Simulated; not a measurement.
Reactions of ClH8NSi3 (`[SiH3][SiH2]N[SiH2]Cl`).

Gas-phase electronic energies from the program, PBE0-D4/def2-TZVP geometries. CCSD(T)/CBS adds triple-zeta CCSD(T) − MP2 to the extrapolated MP2 energy (def2 sets, frozen cores). This one scheme is used for every species. DFT in def2-TZVPP. Each species was taken in one conformer, which may not be the lowest.

```
                                                                                        reaction  ωB97M-V (kJ/mol)  B2PLYP (kJ/mol)  PBE-D4 (kJ/mol)  CCSD(T)/CBS(def2) (kJ/mol)
                                     `[SiH3][SiH2]N[SiH2]Cl` + H₂ → `[SiH3]Cl` + `N[SiH2][SiH3]`                56               47               54                          57
`[SiH3][SiH2]N[SiH2]Cl` + `[NH2][Al]([OH])[SH]` → `[NH2][Al]([SH])[O][SiH3]` + `[SiH3]N[SiH2]Cl`              -116             -123              -87                        -114
                   `[SiH3][SiH2]N[SiH2]Cl` + `NC[SiH3]` → `NC([SiH3])[SiH2]Cl` + `N[SiH2][SiH3]`                71               74               63                          73
                   `[SiH3][SiH2]N[SiH2]Cl` + `NN[SiH3]` → `NN([SiH3])[SiH3]` + `[SiH3]N[SiH2]Cl`               -58              -60              -35                         -57
                       `[SiH3][SiH2]N[SiH2]Cl` + `C#CC=C` → `C#C/C=C\[SiH3]` + `[SiH3]N[SiH2]Cl`                -3               -5               12                          -1
                         `[SiH3][SiH2]N[SiH2]Cl` + `C1NCS1` → `[SiH3]N1CSC1` + `[SiH3]N[SiH2]Cl`               -49              -53              -28                         -47
                     `[SiH3][SiH2]N[SiH2]Cl` + `CNC(C)C` → `CC(C)N(C)[SiH2]Cl` + `N[SiH2][SiH3]`                 7                8                6                           8
                     `[SiH3][SiH2]N[SiH2]Cl` + `C[SiH2]O` → `C[SiH2]O[SiH2]Cl` + `N[SiH2][SiH3]`               -49              -55              -43                         -50
                 `[SiH3][SiH2]N[SiH2]Cl` + `NC#C[SiH3]` → `NC#C[SiH2][SiH3]` + `[SiH3]N[SiH2]Cl`                -3               -7               -3                          -4
                 `[SiH3][SiH2]N[SiH2]Cl` + `CN[SiH2]F` → `CN([SiH2]F)[SiH2]Cl` + `N[SiH2][SiH3]`                 9                8               10                           8
```

Largest T1 diagnostic: 0.013, for `NC#C[SiH2][SiH3]`.

Wall times of runs on species here (2 to 19 atoms): PBE-D4/def2-TZVPP single point (23 runs), 0.1 to 6 s each on 2 to 4 threads, plus one NVIDIA H100 GPU for 2 of the runs; B97M-V/def2-TZVPP single point (19 runs), 0.15 to 20 s each on 2 to 4 threads, plus one NVIDIA H100 GPU for one of the runs; PBE0-D4/def2-TZVP relaxation (23 runs), 0.15 s to 3.2 min each on 2 to 4 threads, plus one NVIDIA H100 GPU for 2 of the runs; PBE0-D4/def2-TZVP vibrational analysis (17 runs), 0.15 s to 6.3 min each on 2 to 4 threads. They ran on various AMD EPYC, Arm Neoverse and Intel Xeon processors (where recorded). Some hosts and some GPUs were shared, so the times are rough. The program was a development build.
